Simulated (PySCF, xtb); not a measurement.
C2H8FNSi2, SMILES F[C@H]([SiH3])/N=C\[SiH3].

GFN2-xTB run with xtb at its own geometry gives an orbital gap of 2.81 eV and a dipole moment of 1.43 D.

Coordinates come from a B3LYP-D3(BJ)/def2-SVP optimisation. The structure was generated by enumeration; whether it is a known compound was not checked. One conformer was computed; it need not be the lowest.

Problem. What does PBE/def2-TZVP in PySCF give? (The exact figures need the calculation; the answer reports its results.)

Solution. gap 3.82 eV (levels -6.16 and -2.34 eV), dipole 0.78 D.
